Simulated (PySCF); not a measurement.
The aim was a calculation of Br$_{3}$Sn, charge +1, singlet, geometry from GFN2-xTB (such geometries of metal compounds can be far from the true shape) (all electrons, no relativity) with TPSS/STO-3G (PySCF).

Here is a job for PySCF.
```python
from pyscf import gto, scf, dft

mol = gto.Mole()
mol.atom = '''
Sn   -0.00000000    0.00000000    0.00000000
Br   -1,99407378   -1.54743063   -0.18843106
Br   -0.04903946    2.26951936   -1.11948875
Br    2.04311323   -0.72208873    1.30791981
'''
mol.basis = 'sto-3g'
mol.charge = 1
mol.verbose = 4
mol.build()

mf = dft.RKS(mol)
mf.xc = 'tpss'
mf.kernel()
```

What the program printed (banner, timings and long lists left out):

```
WARN: HOMO 1.7727121479428 == LUMO 1.77280815345121

cycle= 35 E= -13592.8090620443  delta_E= -0.0394  |g|=  3.6  |ddm|= 0.672

WARN: HOMO 1.79047089518933 == LUMO 1.79058131801905

cycle= 36 E= -13592.580077307  delta_E= 0.229  |g|= 3.71  |ddm|= 0.222

WARN: HOMO 1.79086969938785 == LUMO 1.79095441100246

cycle= 37 E= -13592.580380241  delta_E= -0.000303  |g|= 3.71  |ddm|= 0.135

WARN: HOMO 1.79495166744058 == LUMO 1.79505403017165

cycle= 38 E= -13592.5271037347  delta_E= 0.0533  |g|= 3.74  |ddm|= 0.0853

WARN: HOMO 1.81300479018597 == LUMO 1.8130382720987

cycle= 39 E= -13592.2713281724  delta_E= 0.256  |g|= 3.85  |ddm|= 0.885

WARN: HOMO 1.82483291639831 == LUMO 1.82495978712195

cycle= 40 E= -13592.1051987971  delta_E= 0.166  |g|= 4.01  |ddm|= 3.57
  HOMO = 1.49381861072398  LUMO = 1.49738199893592  gap/eV = 0.09696
cycle= 41 E= -13599.281763057  delta_E= -7.18  |g|= 1.39  |ddm|= 5.33
  HOMO = -0.407723652349498  LUMO = -0.10475557489822  gap/eV = 8.24418
cycle= 42 E= -13584.7137624194  delta_E= 14.6  |g|= 0.495  |ddm|= 8.06
  HOMO = 1.29910686277007  LUMO = 1.30122078265594  gap/eV = 0.05752
cycle= 43 E= -13599.7923453453  delta_E= -15.1  |g|= 1.59  |ddm|= 8.12
  HOMO = 1.30504629491151  LUMO = 1.30618235699081  gap/eV = 0.03091
cycle= 44 E= -13599.4748034672  delta_E= 0.318  |g|= 1.46  |ddm|= 2.06
  HOMO = 1.24708347189381  LUMO = 1.25301368949445  gap/eV = 0.16137
cycle= 45 E= -13600.1085969119  delta_E= -0.634  |g|= 1.63  |ddm|= 3.09
  HOMO = 1.16938603992662  LUMO = 1.18538096321008  gap/eV = 0.43524
cycle= 46 E= -13600.1318757199  delta_E= -0.0233  |g|= 1.63  |ddm|= 0.815
  HOMO = 1.1315495300485  LUMO = 1.14714606662809  gap/eV = 0.42440
cycle= 47 E= -13600.0456190087  delta_E= 0.0863  |g|= 1.62  |ddm|= 0.317
  HOMO = 1.13184599673708  LUMO = 1.14748093112041  gap/eV = 0.42545
cycle= 48 E= -13600.0654036422  delta_E= -0.0198  |g|= 1.62  |ddm|= 0.0395
  HOMO = 1.1673431174985  LUMO = 1.18209080528887  gap/eV = 0.40131
cycle= 49 E= -13600.0235578107  delta_E= 0.0418  |g|= 1.62  |ddm|= 0.0807
  HOMO = 1.1707448859563  LUMO = 1.18607552090437  gap/eV = 0.41717
cycle= 50 E= -13600.0083651073  delta_E= 0.0152  |g|= 1.62  |ddm|= 0.105
SCF not converged.
SCF energy = -13600.0083651073
```

### Question
What went wrong, and how is it mended?

### Answer
A coordinate of atom 2 has a decimal comma. The run doesn't converge: `SCF not converged.`. Mend: use a decimal point.
```diff
-Br   -1,99407378   -1.54743063   -0.18843106
+    Br   -1.99407378   -1.54743063   -0.18843106
```
The mended run converges to -13602.77034 Eh.
